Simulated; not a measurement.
## Reading a saddle point

A first-order saddle point of CH13ClSi4, singlet, PBE0-D4/def2-TZVP, with one imaginary mode of 417i cm⁻¹:

Si1  (-0.254, -0.054, -0.266)
Si2  (1.858, -0.183, 1.359)
Si3  (-0.171, 1.873, -1.575)
Si4  (-2.208, -0.664, 0.849)
C5  (0.568, -1.529, -1.118)
H6  (0.466, 0.679, 1.112)
Cl7  (-0.769, 2.068, 1.521)
H8  (2.856, -0.029, 0.278)
H9  (1.641, -1.599, 1.729)
H10  (2.189, 0.649, 2.536)
H11  (-1.474, 2.573, -1.528)
H12  (0.951, 2.729, -1.122)
H13  (0.106, 1.461, -2.986)
H14  (-2.658, -1.982, 0.304)
H15  (-1.917, -0.845, 2.292)
H16  (-3.265, 0.342, 0.605)
H17  (0.636, -2.420, -0.493)
H18  (-0.104, -1.766, -1.953)
H19  (1.548, -1.306, -1.545)
(Å)

Basis: def2-TZVPP and def2-QZVPP; cores frozen in the correlated methods. Extrapolation: Hartree–Fock as exp(−7.88 √X), correlation as X^−2.97.

Question: Which contacts change along the imaginary mode, and what lies on either side? (A judgement: the text doesn't fix the answer.)

Answer: By the calculation: The step is CH₁₂Si₄ ([CH3][Si]([SiH3])([SiH3])[SiH3]) + HCl → CH₉ClSi₃ ([CH3][Si]([SiH3])([SiH3])[Cl]) + SiH₄, with the molecules in contact on both sides. Shortening one way: Si1–Cl7, Si2–H6; lengthening the same way: Si1–Si2, H6–Cl7.
```tsv
pair	one side (Å)	saddle (Å)	other side (Å)
Si1–Cl7	3.95	2.82	2.08
Si2–H6	3.08	1.66	1.48
Si1–Si2	2.34	2.67	4.76
H6–Cl7	1.28	1.90	3.44
```

Question: Which side is lower, and how far does the saddle lie above each? (To be estimated.)

Answer: By the calculation: The side with Si1–Cl7, Si2–H6 short is lower by 87.7 kJ/mol; the saddle lies 227.2 kJ/mol above it and 139.5 kJ/mol above the other (CCSD(T) at an estimated basis limit (MP2 extrapolated from triple and quadruple zeta, plus CCSD(T) − MP2 in triple zeta); electronic energies).

No T1 diagnostic of these runs exceeds 0.014.

Labels in which every atom is bracketed show which atoms are joined, not bond orders.

For scale, one of the runs: CCSD(T)/def2-TZVPP, 423 basis functions, launched by `dft run in.yaml --threads 4 --pin off --events-out ev --progress --plain --max-ram 66560MiB --backend cuda --devices 0, --max-vram 37GiB`. Hardware: 4 CPU threads of an AMD EPYC 7R13 and a share of one NVIDIA H100, shared host. Wall time 22 s; peak host memory 0.96 GiB.
